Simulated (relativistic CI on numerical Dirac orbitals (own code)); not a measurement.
# One change at a time: At⁶²⁺

Base calculation: Dirac-Coulomb-Breit CI, separate exchange-only KLI orbitals for each configuration, model QED, unscaled Slater integrals.

Configuration list (outside the closed core [Ne]): 3s2 3p6 3d5, 3s2 3p5 3d6, 3s2 3p4 3d7, 3s 3p6 3d6, 3p6 3d7, 3s 3p5 3d7, 3s2 3p6 3d4 4s, 3s2 3p6 3d4 4p, 3s2 3p4 3d6 4s, 3s2 3p5 3d5 4s, 3s2 3p6 3d4 4f, 3s2 3p6 3d3 4s2, 3s 3p6 3d5 4s. Levels of other configurations are missing.

Variants: (1) P86 correlation estimate; (2) only the first configuration. Shifts of the energy above 3s2 3p6 3d5 2D_5/2, in eV, for the lowest level and the first level of each name with at least 55 % of one term (blank where a level changes its place among those of its configuration and J or its character, or is not in the variant):

```json
{"Level": "3s2 3p6 3d5 2D_5/2", "Base": "0.000", "Δ(1)": "0.000", "Δ(2)": "0.000"}
{"Level": "3s2 3p6 3d5 2D_3/2", "Base": "177.293", "Δ(1)": "0.000", "Δ(2)": "+0.730"}
{"Level": "3s2 3p6 3d5 4G_9/2", "Base": "269.628", "Δ(1)": "-0.001", "Δ(2)": "-1.723"}
{"Level": "3s2 3p6 3d5 2I_13/2", "Base": "272.730", "Δ(1)": "-0.002", "Δ(2)": "-2.565"}
{"Level": "3s2 3p6 3d5 4D_1/2", "Base": "276.734", "Δ(1)": "-0.001", "Δ(2)": "-0.787"}
{"Level": "3s2 3p6 3d5 2G_7/2", "Base": "287.936", "Δ(1)": "-0.001", "Δ(2)": "-0.960"}
{"Level": "3s2 3p6 3d5 4F_5/2", "Base": "290.999", "Δ(1)": "0.000", "Δ(2)": "-0.370"}
{"Level": "3s2 3p6 3d5 2P_3/2", "Base": "328.643", "Δ(1)": "0.000", "Δ(2)": "+0.528"}
{"Level": "3s2 3p5 3d6 4H°_13/2", "Base": "639.958", "Δ(1)": "+0.401", "Δ(2)": ""}
{"Level": "3s2 3p5 3d6 4I°_15/2", "Base": "649.567", "Δ(1)": "+0.401", "Δ(2)": ""}
```

At this charge energies of transitions that change n are usually good to better than 1 %, and those within a shell (Δn = 0) to a few per cent.

Ionisation energy from the two ground configurations alone: base 6758.97 eV; P86 correlation estimate 6761.08 eV. The NIST ASD value (theoretical) is 6759 eV.

LS names give the leading component of a level, which can be under half, so a name can repeat, a term be missing and a line seem to break the LS rules.

Time and hardware: 3 timed runs behind this needed 0.07 to 2 s of wall time each, on one thread (processor not recorded).
